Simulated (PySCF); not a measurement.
Order these species by their calculated properties.

Species are written as SMILES; each is one conformer at its optimised geometry, gas phase, non-relativistic unless stated. Electronic properties by PySCF.

The conformers computed, where there is a choice (atom-mapped SMILES and torsion angles):
- `[CH3:1][S:2]/[CH:3]=[C:4](/[CH3:5])[CH2:6][SiH3:7]`: C1–S2–C3–C4 -171°, C3–C4–C6–Si7 -92°
- `[CH:1]#[C:2][PH2+:3][CH:4]([CH3:5])[CH3:6]`: C2–P3–C4–C5 -60°
- `[F:1][SiH2:2][S:3][Si@H:4]([F:5])[CH:6]1[CH2:7][CH2:8]1`: F1–Si2–S3–Si4 -51°, Si2–S3–Si4–F5 -52°, S3–Si4–C6–C7 -151°
- `[CH3:1][CH2:2][n:3]1[n:4][cH:5][p:6][c:7]1[Cl:8]`: C1–C2–N3–N4 96°
- `[CH3:1][SiH2:2][CH2:3][CH:4]1[CH2:5][S:6][CH2:7]1`: C1–Si2–C3–C4 -179°, Si2–C3–C4–C5 -67°
- `[CH:1]#[C:2][c:3]1[cH:4][o:5][c:6]([C:7](=[O:8])[Cl:9])[cH:10]1`: O5–C6–C7–O8 180°
- `[CH2:1]=[CH:2][CH2:3][N:4]([CH3:5])[SiH2:6][SH:7]`: C1–C2–C3–N4 -119°, C2–C3–N4–C5 -84°, C3–N4–Si6–S7 -23°, H–S7–Si6–N4 -54°
- `[F:1][CH2:2][CH2:3][C@H:4]([F:5])[SiH2:6][SiH3:7]`: F1–C2–C3–C4 -69°, C2–C3–C4–F5 -68°, C3–C4–Si6–Si7 172°
- `[CH2:1]=[C:2]=[P:3][C:4]([F:5])([F:6])[F:7]`: C2–P3–C4–F5 180°
- `[CH3:1][CH2:2][S:3][C@@H:4]1[CH2:5][Si@H:6]1[CH3:7]`: C1–C2–S3–C4 75°, C2–S3–C4–C5 -86°
- `[O:1]=[C:2]1[O:3][C:4](=[O:5])[CH:6]1[CH:7]([F:8])[F:9]`: C4–C6–C7–F8 -176°

The conformers of `CO[Si]1(O)SCCS1` aren't listed.

Question: Rank by HOMO energy, highest first (CAM-B3LYP/def2-SVPD at GFN2-xTB geometries).
A. `O=[PH]1CC1`
B. `CS/C=C(/C)C[SiH3]`
C. `CCn1ncpc1Cl`
D. `F[SiH2]S[Si@H](F)C1CC1`
E. `C#C[PH2+]C(C)C`
F. `C[SiH2]CC1CSC1`

Answer: B (-6.96 eV), F (-7.59 eV), C (-8.12 eV), A (-8.76 eV), D (-9.16 eV), E (-14.85 eV).

Question: Rank by electronic spatial extent ⟨r²⟩ about the centre of nuclear charge, lowest first (CAM-B3LYP/def2-SVPD at GFN2-xTB geometries).
A. `CCN1N=CP=C1Cl`
B. `C#C[PH2+]C(C)C`
C. `N#CC#Cc1cc[nH]c1`
D. `C[SiH2]CC1CSC1`
E. `C#Cc1coc(C(=O)Cl)c1`

Answer: B (876 bohr²), A (1270 bohr²), C (1631 bohr²), D (1732 bohr²), E (1981 bohr²).

Question: By how much do the two ends of that ranking differ?

Answer: By 1105 bohr², between `C#Cc1coc(C(=O)Cl)c1` and `C#C[PH2+]C(C)C`.

Question: Rank by dipole moment, lowest first (CAM-B3LYP/def2-SVPD at GFN2-xTB geometries).
A. `C[SiH2]CC1CSC1`
B. `CCn1ncpc1Cl`
C. `CS/C=C(/C)C[SiH3]`
D. `O=[PH]1CC1`
E. `N#CC#Cc1cc[nH]c1`

Answer: C (1.55 D), B (2.09 D), A (2.45 D), D (4.17 D), E (8.14 D).

Question: By how much do the two ends of that ranking differ?

Answer: By 6.59 D, between `N#CC#Cc1cc[nH]c1` and `CS/C=C(/C)C[SiH3]`.

Question: Rank by smallest rotational constant, lowest first (GFN2-xTB).
A. `C=C=PC(F)(F)F`
B. `FCC[C@H](F)[SiH2][SiH3]`
C. `C1[C@@H](SCC)[Si@@H]1C`
D. `N(CC=C)([SiH2]S)C`
E. `O=C1OC(=O)C1C(F)F`
F. `O=[PH]1CC1`
G. `F[SiH2]S[Si@H](F)C1CC1`

Answer: G (0.553 GHz), B (0.652 GHz), C (0.772 GHz), D (0.894 GHz), E (1.095 GHz), A (1.395 GHz), F (4.660 GHz).

Question: Rank by static isotropic polarisability, lowest first (CAM-B3LYP/def2-SVPD at GFN2-xTB geometries).
A. `C[SiH2]CC1CSC1`
B. `[PH]1(CC1)=O`
C. `N#CC#Cc1cc[nH]c1`
D. `CCN1N=CP=C1Cl`
E. `C#C[PH2+]C(C)C`

Answer: B (48.2 au), E (75.4 au), D (96.9 au), C (101.0 au), A (104.2 au).

Question: Rank by lowest singlet excitation, highest first (TDDFT CAM-B3LYP/def2-SVPD at GFN2-xTB geometries).
A. `CCn1ncpc1Cl`
B. `C#C[PH2+]C(C)C`
C. `N#CC#Cc1cc[nH]c1`
D. `O=[PH]1CC1`
E. `F[SiH2]S[Si@H](F)C1CC1`
F. `C[SiH2]CC1CSC1`
G. `CO[Si]1(SCCS1)O`
H. `CS/C=C(/C)C[SiH3]`

Answer: D (6.45 eV), E (6.26 eV), B (5.91 eV), A (5.48 eV), G (5.33 eV), H (5.15 eV), F (4.65 eV), C (4.50 eV).

Question: Give the two extremes of that set as wavelengths.

Answer: `N#CC#Cc1cc[nH]c1`: 275 nm; `O=[PH]1CC1`: 192 nm.

Wall-clock times with 9 to 19 atoms in the input: TDDFT B3LYP/def2-SVPD (5 runs), 19 s to 2.2 min each; TDDFT CAM-B3LYP/def2-SVPD (9 runs), 25 s to 2.8 min each. They ran on one thread of various Arm Neoverse and Intel Xeon processors (where recorded). The times give a sense of scale, and aren't a controlled comparison. Some hosts were shared with other jobs.
